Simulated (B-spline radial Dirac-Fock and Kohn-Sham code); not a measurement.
## 2p1/2 emission of Fr⁷⁺

System: Fr⁷⁺ in the configuration 1s2 2s2 2p6 3s2 3p6 3d10 4s2 4p6 4d10 4f14 5s2 5p6 5d10 6s2.

Input file task.json (cfg lists n, l and occupation; rrms is the nuclear radius in fm):

```json
{"items": [{
  "Z": 87,
  "q": 7,
  "cfg": [[1, 0, 2], [2, 0, 2], [2, 1, 6], [3, 0, 2], [3, 1, 6], [3, 2, 10], [4, 0, 2], [4, 1, 6], [4, 2, 10], [4, 3, 14], [5, 0, 2], [5, 1, 6], [5, 2, 10], [6, 0, 2]],
  "A": 223,
  "rrms": 5.6951,
  "do": ["binding", "quiet", "decay"],
  "holes": ["K", "L1", "L2", "L3", "M1", "M2", "M3", "M4", "M5", "N1", "N2", "N3", "N4", "N5", "N6", "N7"]
}]}
```

Launch: `python xray_run.py task.json out`

Calculated with a radial atomic solver, using a relativistic independent-particle model: LDA orbitals of the hole state, radiative multipoles to third order, Auger rates from the Coulomb interaction with a continuum orbital, Dirac-Fock energies.

```csv
line,multipole,energy (eV),width (meV),share (%)
Lη (L2-M1),E1,13246.7,66.4,2.08
L2-M3,E2,14237.8,3.07,0.0960
Lβ1 (L2-M4),E1,14769.3,2480,77.5
Lγ5 (L2-N1),E1,16745.1,17.7,0.555
L2-N3,E2,17060.7,0.890,0.0279
Lγ1 (L2-N4),E1,17298.6,530,16.6
L2-N6,E2,17643.2,2.81,0.0880
L2-O1,E1,17666.6,4.32,0.135
Lγ6 (L2-O4),E1,17843.9,92.8,2.90
L2-P1,E1,17889.3,1.00,0.0314
```

The listed lines hold 100.0 % of the radiative rate. The radiative width is 3.20 eV in the length form and 3.27 eV in the velocity form; the two differ because the transition energies are not eigenvalue differences of the potential that gave the orbitals.
